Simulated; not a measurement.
`C=[C]([AlH2])SC` + `C[NH][ZnH]` → `C[N](C)[ZnH]` + `C=[C]([AlH2])S` at 700 K and 1 bar (substitution at a C–S bond).

Program: an electronic-structure code. Geometries: PBE0-D4/def2-TZVP. ΔE: electronic, gas phase. CCSD(T)/CBS adds triple-zeta CCSD(T) − MP2 to the extrapolated MP2 energy (def2 sets, frozen cores). Scalar relativity is left out up to krypton. Each species was taken in one conformer, which may not be the lowest.

| species | CCSD(T)/CBS energy (Eh) | H − E (kJ/mol) | S (J/(mol·K)) |
| --- | --- | --- | --- |
| `C=[C]([AlH2])SC` | -758.12003 | 309.3 | 503.6 |
| `C[NH][ZnH]` | -1874.12279 | 211.9 | 386.4 |
| `C[N](C)[ZnH]` | -1913.37223 | 300.7 | 429.9 |
| `C=[C]([AlH2])S` | -718.86204 | 214.7 | 435.4 |

H − E and S are ideal-gas, rigid-rotor, harmonic terms from PBE0-D4/def2-TZVP, for one conformer and one mirror image of each species. 1 Eh = 2625.50 kJ/mol, R = 8.31446 J/(mol·K).

Q: By hand: ΔE, ΔH, ΔS and ΔG.

A: ΔE = (-1913.37223) + (-718.86204) − (-758.12003) − (-1874.12279) = 0.00855 Eh = 22.4 kJ/mol. Δ(H − E) = 300.7 + 214.7 − 309.3 − 211.9 = -5.8, so ΔH = 16.6 kJ/mol. ΔS = 429.9 + 435.4 − 503.6 − 386.4 = -24.7 J/(mol·K). ΔG = 16.6 − 700 × (-24.7)/1000 = 33.9 kJ/mol.

Q: By hand: the equilibrium constant, and the temperature at which ΔG would vanish if ΔH and ΔS stayed fixed.

A: log₁₀ K = −ΔG/(RT ln 10) = -2.5. ΔH and −TΔS have one sign here, so there is no such temperature.

TΔS isn't small against ΔH here. A doubt of 5 kJ/mol in ΔE shifts log₁₀ K by 0.4 here. Other conformers and mirror images would add mixing entropy, several J/(mol·K) or more a flexible species. Modes under 60 cm⁻¹, often nearly free rotors, make the harmonic entropy too high. These are equilibria of isolated gas molecules and say nothing of rates. Largest T1 diagnostic: 0.015 (customary marks: 0.02 for closed shells, 0.045 for open ones).

Wall times of runs on species here (8 to 12 atoms): PBE0-D4/def2-TZVP relaxation (4 runs), 17 to 60 s each; PBE0-D4/def2-TZVP vibrational analysis (4 runs), 59 s to 3.4 min each. They ran on 2 to 4 threads of various Arm Neoverse and Intel Xeon processors (where recorded). Some hosts were shared, and the program was a development build.
